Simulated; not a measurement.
Values are calculated unless marked as measured or tabulated.
Initial-state core-level shifts of the rutherfordium ion Rf2+ when its valence configuration changes from [Rn] 5f14 7s2. Level of theory: Dirac Kohn-Sham, PBEsol, spin-unpolarised, spherical densities, point nucleus; open shells are shared between the two j in proportion to 2j + 1 (a radial shooting solver on a logarithmic mesh with Libxc functionals). Shifts are changes of the shell-averaged eigenvalues in eV (positive: less bound).

valence                1s       4p       4f       5s
5f13 7s2 7p1      -10.358  -11.115  -11.160  -10.917
5f12 7s2 7p2      -21.091  -22.666  -22.761  -22.181
5f13 6d1 7s2       -6.672   -7.384   -7.431   -7.194
5f14 6d1 7s1       +1.675   +1.752   +1.750   +1.756
5f13.5 6d0.5 7s2   -3.316   -3.665   -3.687   -3.578
5f12 6d1 7s1 7p2  -19.004  -20.493  -20.591  -20.026
5f13 6d1 7s1 7p1   -8.458   -9.134   -9.180   -8.942
5f12 6d3 7s1      -11.602  -12.993  -13.095  -12.554
5f14 7s1.5 7p0.5   -0.915   -0.896   -0.896   -0.896

Timing: 10 timed runs behind this took 0.2 to 0.25 s of wall time each (median 0.22 s), on one thread (processor not recorded).
